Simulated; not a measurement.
Nudged elastic band run: C2H9BO

The input (input.yaml):

```yaml
crystal:
  periodic: [false, false, false]
  atoms:
    - { symbol: B, position_ang: [0.030608, 0.040097, 0.112815] }
    - { symbol: H, position_ang: [0.023216, -0.526622, 1.202579] }
    - { symbol: C, position_ang: [1.394964, -0.093611, -0.716603] }
    - { symbol: H, position_ang: [1.494731, -1.138822, -1.066594] }
    - { symbol: H, position_ang: [1.425285, 0.544985, -1.619524] }
    - { symbol: H, position_ang: [2.313009, 0.108803, -0.128943] }
    - { symbol: C, position_ang: [-1.353801, -0.001426, -0.690874] }
    - { symbol: H, position_ang: [-1.531404, -1.038045, -1.036229] }
    - { symbol: H, position_ang: [-2.243433, 0.265797, -0.086772] }
    - { symbol: H, position_ang: [-1.35609, 0.636995, -1.594321] }
    - { symbol: O, position_ang: [0.099859, 1.748854, 0.670094] }
    - { symbol: H, position_ang: [0.924872, 1.777093, 1.201296] }
    - { symbol: H, position_ang: [-0.629218, 1.806405, 1.324578] }
basis:
  gaussian: { orbitals: "6-31G*" }
hamiltonian:
  xc: pbe
  dispersion: d4
neb:
  order_check: false
  images: 5
  f_tol: 0.05
  max_iterations: 60
  spring: 50.0
  final_atoms:
    - { symbol: B, position_ang: [0.01500335, 0.56872587, -0.51498291] }
    - { symbol: H, position_ang: [-0.15304301, 0.25061284, 3.55715921] }
    - { symbol: C, position_ang: [1.41106918, 0.00866516, -1.02604481] }
    - { symbol: H, position_ang: [1.41878718, -1.09727126, -1.00801494] }
    - { symbol: H, position_ang: [1.57263475, 0.28754103, -2.08468717] }
    - { symbol: H, position_ang: [2.29059587, 0.35758797, -0.45363442] }
    - { symbol: C, position_ang: [-1.36084434, 0.12315011, -1.15368752] }
    - { symbol: H, position_ang: [-1.53176274, -0.95740856, -0.9826893] }
    - { symbol: H, position_ang: [-2.22351941, 0.67290584, -0.74217306] }
    - { symbol: H, position_ang: [-1.35508415, 0.25127344, -2.25246958] }
    - { symbol: O, position_ang: [-0.05553773, 1.47720603, 0.52069581] }
    - { symbol: H, position_ang: [0.83977699, 1.68764308, 0.85421076] }
    - { symbol: H, position_ang: [-0.27547793, 0.49987145, 2.85781993] }
  initial_path:
    images:
      - { positions_ang: [[0.030608, 0.040097, 0.112815], [0.023216, -0.526622, 1.202579], [1.394964, -0.093611, -0.716603], [1.494731, -1.138822, -1.066594], [1.425285, 0.544985, -1.619524], [2.313009, 0.108803, -0.128943], [-1.353801, -0.001426, -0.690874], [-1.531404, -1.038045, -1.036229], [-2.243433, 0.265797, -0.086772], [-1.35609, 0.636995, -1.594321], [0.099859, 1.748854, 0.670094], [0.924872, 1.777093, 1.201296], [-0.629218, 1.806405, 1.324578]] }
      - { positions_ang: [[0.01913439, 0.02617753, 0.07392927], [0.01262133, -0.35758665, 1.31373499], [1.39136893, -0.06459323, -0.74429215], [1.56436143, -1.11055813, -1.03807647], [1.36881743, 0.53469317, -1.67018267], [2.26113679, 0.24478386, -0.15241955], [-1.36482202, 0.00631103, -0.72988226], [-1.67334403, -0.99387383, -0.8878845], [-2.15662416, 0.47853757, -0.22254415], [-1.29782371, 0.4523823, -1.69519095], [0.09578595, 1.70327267, 0.63152607], [0.77782816, 1.72655348, 1.29534237], [-0.40584249, 1.48440324, 1.397442]] }
      - { positions_ang: [[0.00766077, 0.01225807, 0.03504354], [0.00202666, -0.1885513, 1.42489097], [1.38777386, -0.03557546, -0.7719813], [1.63399186, -1.08229427, -1.00955893], [1.31234985, 0.52440134, -1.72084134], [2.20926458, 0.38076471, -0.17589609], [-1.37584303, 0.01404806, -0.76889052], [-1.81528405, -0.94970267, -0.73954], [-2.06981532, 0.69127814, -0.35831629], [-1.23955742, 0.2677696, -1.79606091], [0.09171291, 1.65769134, 0.59295815], [0.63078431, 1.67601395, 1.38938873], [-0.18246697, 1.16240149, 1.47030599]] }
      - { positions_ang: [[-0.00381284, -0.0016614, -0.0038422], [-0.008568, -0.01951595, 1.53604696], [1.38417879, -0.00655769, -0.79967045], [1.70362228, -1.0540304, -0.9810414], [1.25588228, 0.51410951, -1.77150001], [2.15739236, 0.51674557, -0.19937264], [-1.38686405, 0.02178509, -0.80789877], [-1.95722408, -0.9055315, -0.5911955], [-1.98300649, 0.90401871, -0.49408844], [-1.18129112, 0.0831569, -1.89693086], [0.08763986, 1.61211002, 0.55439022], [0.48374047, 1.62547443, 1.4834351], [0.04090854, 0.84039973, 1.54316999]] }
      - { positions_ang: [[0.00245922, 0.18846769, -0.17422243], [-0.05672634, 0.07052698, 2.20975104], [1.39314225, -0.00148341, -0.87512857], [1.60867725, -1.06844402, -0.99003258], [1.36146644, 0.43858668, -1.87589573], [2.20179353, 0.46369304, -0.28412656], [-1.37819082, 0.05557343, -0.92316169], [-1.81540363, -0.92282386, -0.72169343], [-2.06317746, 0.82698109, -0.57678331], [-1.23922213, 0.13919574, -2.01544377], [0.039914, 1.56714202, 0.54315875], [0.60241931, 1.64619731, 1.27369365], [-0.06455362, 0.72689031, 1.98138664]] }
      - { positions_ang: [[0.00873128, 0.37859678, -0.34460267], [-0.10488468, 0.16056991, 2.88345513], [1.40210571, 0.00359087, -0.95058669], [1.51373221, -1.08285764, -0.99902376], [1.46705059, 0.36306386, -1.98029145], [2.2461947, 0.4106405, -0.36888049], [-1.36951758, 0.08936177, -1.0384246], [-1.67358318, -0.94011621, -0.85219137], [-2.14334844, 0.74994347, -0.65947818], [-1.29715314, 0.19523459, -2.13395668], [-0.00781186, 1.52217403, 0.53192728], [0.72109815, 1.66692019, 1.0639522], [-0.17001577, 0.61338088, 2.41960329]] }
      - { positions_ang: [[0.01500335, 0.56872587, -0.51498291], [-0.15304301, 0.25061284, 3.55715921], [1.41106918, 0.00866516, -1.02604481], [1.41878718, -1.09727126, -1.00801494], [1.57263475, 0.28754103, -2.08468717], [2.29059587, 0.35758797, -0.45363442], [-1.36084434, 0.12315011, -1.15368752], [-1.53176274, -0.95740856, -0.9826893], [-2.22351941, 0.67290584, -0.74217306], [-1.35508415, 0.25127344, -2.25246958], [-0.05553773, 1.47720603, 0.52069581], [0.83977699, 1.68764308, 0.85421076], [-0.27547793, 0.49987145, 2.85781993]] }
```

Command:

```bash
$ dft run input.yaml --threads 1 --pin off --max-ram 2048MiB --backend cpu --events-out ev --progress --plain --runs-dir out
```

Output, in part (warnings, iteration lines, the closing report on the highest movable image, with atoms numbered from 0):

```
NEB end point (image 0): max|allowed force component| = 9.194e-3 eV/Å (the criterion of neb.relax_end_points is 1.000e-2)
NEB end point (image 6): max|allowed force component| = 1.871e-2 eV/Å (the criterion of neb.relax_end_points is 1.000e-2)
NEB iter   1: max|band force component| = 1.061e1 eV/Å  barrier→ = 4.3477 eV  barrier← = 5.4087 eV  Δτ_max = 0.2000 Å  (186 SCF iters)
NEB iter   2: max|band force component| = 5.759e0 eV/Å  barrier→ = 3.6645 eV  barrier← = 4.7255 eV  Δτ_max = 0.2000 Å  (163 SCF iters)
NEB iter   3: max|band force component| = 4.072e0 eV/Å  barrier→ = 1.6715 eV  barrier← = 2.7325 eV  Δτ_max = 0.2000 Å  (149 SCF iters)
NEB iter   4: max|band force component| = 1.956e0 eV/Å  barrier→ = 0.4415 eV  barrier← = 1.5025 eV  Δτ_max = 0.2000 Å  (141 SCF iters)
NEB iter   5: max|band force component| = 3.065e0 eV/Å  barrier→ = 0.3475 eV  barrier← = 1.4085 eV  Δτ_max = 0.1001 Å  (147 SCF iters)
NEB iter   6: max|band force component| = 8.561e-1 eV/Å  barrier→ = 0.2668 eV  barrier← = 1.3278 eV  Δτ_max = 0.1959 Å  (141 SCF iters)
NEB iter   7: max|band force component| = 4.196e-1 eV/Å  barrier→ = 0.1409 eV  barrier← = 1.2019 eV  CI = image 2  Δτ_max = 0.2000 Å  (138 SCF iters)
NEB iter   8: max|band force component| = 1.291e0 eV/Å  barrier→ = 0.2933 eV  barrier← = 1.3543 eV  CI = image 2  Δτ_max = 0.2000 Å  (138 SCF iters)
NEB iter   9: max|band force component| = 1.569e0 eV/Å  barrier→ = 0.4666 eV  barrier← = 1.5276 eV  CI = image 2  Δτ_max = 0.1017 Å  (140 SCF iters)
NEB iter  10: max|band force component| = 1.019e0 eV/Å  barrier→ = 0.5492 eV  barrier← = 1.6102 eV  CI = image 2  Δτ_max = 0.2000 Å  (139 SCF iters)
NEB iter  11: max|band force component| = 5.339e-1 eV/Å  barrier→ = 0.7132 eV  barrier← = 1.7742 eV  CI = image 2  Δτ_max = 0.1983 Å  (140 SCF iters)
NEB iter  12: max|band force component| = 4.688e-1 eV/Å  barrier→ = 0.7246 eV  barrier← = 1.7856 eV  CI = image 2  Δτ_max = 0.1985 Å  (137 SCF iters)
NEB iter  13: max|band force component| = 3.783e-1 eV/Å  barrier→ = 0.6991 eV  barrier← = 1.7602 eV  CI = image 2  Δτ_max = 0.1989 Å  (136 SCF iters)
NEB iter  14: max|band force component| = 3.907e-1 eV/Å  barrier→ = 0.6884 eV  barrier← = 1.7494 eV  CI = image 2  Δτ_max = 0.1983 Å  (134 SCF iters)
NEB iter  15: max|band force component| = 4.236e-1 eV/Å  barrier→ = 0.6989 eV  barrier← = 1.7599 eV  CI = image 2  Δτ_max = 0.1050 Å  (135 SCF iters)
NEB iter  16: max|band force component| = 2.391e-1 eV/Å  barrier→ = 0.6963 eV  barrier← = 1.7573 eV  CI = image 2  Δτ_max = 0.0418 Å  (142 SCF iters)
NEB iter  17: max|band force component| = 1.763e-1 eV/Å  barrier→ = 0.6936 eV  barrier← = 1.7547 eV  CI = image 2  Δτ_max = 0.0688 Å  (140 SCF iters)
NEB iter  18: max|band force component| = 6.169e-2 eV/Å  barrier→ = 0.6926 eV  barrier← = 1.7537 eV  CI = image 2  Δτ_max = 0.0873 Å  (139 SCF iters)
NEB iter  19: max|band force component| = 4.568e-2 eV/Å  barrier→ = 0.6924 eV  barrier← = 1.7534 eV  CI = image 2  Δτ_max = 0.0000 Å  (278 SCF iters)
Total energy: -4936.69688814 eV, -181.4202644260 hartree
Atom 0 at    -0.018879     0.253833     0.020386 Å, force    -0.002137    -0.004647     0.008919 eV/Å
Atom 1 at     0.052130    -0.651738     1.056849 Å, force    -0.001376     0.004618    -0.000234 eV/Å
Atom 2 at     1.388864     0.234921    -0.724392 Å, force     0.001145    -0.007670     0.001921 eV/Å
Atom 3 at     1.557110    -0.726005    -1.242818 Å, force     0.002642     0.003621    -0.003254 eV/Å
Atom 4 at     1.415542     1.021814    -1.502351 Å, force     0.001345     0.005358    -0.001005 eV/Å
Atom 5 at     2.258547     0.396319    -0.059135 Å, force    -0.000391     0.000388    -0.003697 eV/Å
Atom 6 at    -1.387334     0.009164    -0.743923 Å, force    -0.009764    -0.000358    -0.007330 eV/Å
Atom 7 at    -2.269290     0.056631    -0.082590 Å, force    -0.004301     0.001586     0.010930 eV/Å
Atom 8 at    -1.521328     0.784729    -1.521696 Å, force     0.007691     0.008888     0.000350 eV/Å
Atom 9 at    -1.404987    -0.968237    -1.258129 Å, force     0.008579    -0.008620     0.000778 eV/Å
Atom 10 at    -0.171955     1.507472     1.048269 Å, force    -0.010891     0.009004    -0.012285 eV/Å
Atom 11 at     0.719520     1.909635     1.129326 Å, force     0.005992    -0.007027     0.002172 eV/Å
Atom 12 at    -0.025342     0.301964     1.451706 Å, force     0.001467    -0.005141     0.002737 eV/Å
Dipole moment:     0.294808     0.061844     0.155169 e Å
```

The run converged. Neighbouring images differ by up to 1.6 eV, so the band resolves the path poorly. Another band between the same ends (5 images) ends at a top of the same energy, where a vibrational analysis finds 1 clearly imaginary mode. The orbitals stay closed-shell, which can raise the energy where a bond breaks towards radicals; this wasn't checked here.

Final band (atoms are numbered from 1 in the order of the input):

```tsv
image	path coordinate (Å)	energy (eV)	B1–H2 (Å)	O11–H13 (Å)	H2–H13 (Å)
0	0.00	0.00	1.23	0.98	2.43
1	2.04	0.10	1.23	0.98	2.20
2	4.07	0.69	1.38	1.28	1.04
3	5.50	-0.95	2.71	2.38	0.75
4	6.93	-1.03	3.37	2.78	0.75
5	8.36	-1.05	3.66	2.64	0.75
6	9.80	-1.06	4.09	2.54	0.75
```

The run took 4.6 min on 1 thread of Arm Neoverse V1, with other jobs on the host, peak memory 0.11 GiB.
